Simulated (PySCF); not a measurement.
Ga(OH)3(NH3) (GaH6NO3), SMILES N.[OH][Ga]([OH])[OH] (of its parts, which are bonded in the computed structure), neutral, multiplicity 1.

Coordinates come from a PBE-D3(BJ)/def2-SVP optimisation. The values are those of a single conformer.

The numbers are results of PBE-D3(BJ)/def2-SVP (PySCF 2.14.0), not measurements.

Frequencies are harmonic and unscaled.

Modes within 1.5 cm⁻¹ of each other (mostly degenerate sets) share a row, with their intensities summed.

```tsv
mode	ν (cm⁻¹)	IR (km/mol)	moving atoms (share of kinetic energy)
1–2	59	26.3	O 51 %, H 24 %, N 22 %
3–4	145	60.0	O 43 %, H 39 %, Ga 15 %
5	162	0.6	H 98 %
6	195	95.4	O 62 %, Ga 22 %, H 8 %
7–8	207	36.7	H 65 %, O 30 %
9	255	73.3	H 87 %
10	379	44.6	N 58 %, H 25 %, Ga 17 %
11–12	580	24.4	H 75 %, N 18 %
13	601	14.8	O 97 %
14–15	664	238.7	O 69 %, Ga 25 %
16	795	1.4	H 92 %
17–18	810	263.8	H 90 %, O 8 %
19	1090	192.1	H 81 %, N 19 %
20–21	1563	43.5	H 95 %
22	3385	9.5	H 98 %
23–24	3526	98.2	H 92 %, N 8 %
25–27	3744	89.8	H 94 %
```
